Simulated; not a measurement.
Results of a calculation; reference values are marked as such.
Sum of <r^2> over all electrons (bohr^2) across the periodic table, ions of charge +2 in their NIST ground configurations, period by period with the f blocks last; some elements are not shown. Level of theory: scalar-relativistic Kohn-Sham, PBE, spin-polarised, spherical densities, finite nucleus; open shells are filled with parallel spins first (spin-orbit coupling, left out, can overturn this in heavy ions); Fermi nuclear charge, rms radius of each element as measured or else 0.836 A^(1/3) + 0.57 fm (a radial shooting solver on a logarithmic mesh with Libxc functionals).

Be 0.474  B 3.38  C 4.57  N 4.97  O 5.07  F 5.04  Ne 5.02
Mg 4.80  Al 9.22  Si 11.7  P 13.9  S 14.9  Cl 15.3  Ar 15.6
K 15.5  Ca 15.3  Sc 16.3  Ti 16.7  V 16.7  Cr 16.6  Mn 16.3  Fe 16.3  Co 16.1  Ni 15.9  Cu 15.6  Zn 15.3  Ga 17.7  Ge 19.6  As 22.2  Se 23.9  Br 24.9  Kr 25.7
Rb 26.1  Sr 26.2  Zr 30.3  Nb 30.8  Mo 31.0  Tc 30.9  Ru 30.9  Rh 30.7  Pd 30.4  Ag 30.0  Cd 29.5  In 32.3  Sn 34.4  Sb 37.8  Te 40.1  I 41.6  Xe 42.8
Cs 43.6  Ba 44.0  Lu 42.6  Hf 40.2  Ta 41.2  W 41.7  Re 42.0  Os 42.4  Ir 42.5  Pt 42.4  Au 42.2  Hg 42.0  Tl 44.1  Pb 45.8  Bi 49.6  Po 52.3  At 54.2  Rn 55.9
Fr 57.0  Ra 57.8  Lr 56.8  Rf 61.2  Db 59.9  Sg 60.6  Bh 61.0  Hs 61.2
La 47.5  Ce 43.3  Pr 42.6  Nd 41.9  Pm 41.3  Sm 40.6  Eu 39.9  Gd 42.3  Tb 38.8  Dy 38.3  Ho 37.7  Er 37.2  Tm 36.6  Yb 36.1
Ac 67.8  Th 62.8  Pa 62.3  U 58.1  Np 57.4  Pu 56.7  Am 55.9  Cm 55.3  Bk 54.7  Cf 54.0  Es 53.3  Fm 52.6  Md 51.9  No 51.2

Run times: 103 timed runs behind this took 0.05 to 2.7 s of wall time each (median 0.22 s), on one thread (processor not recorded).
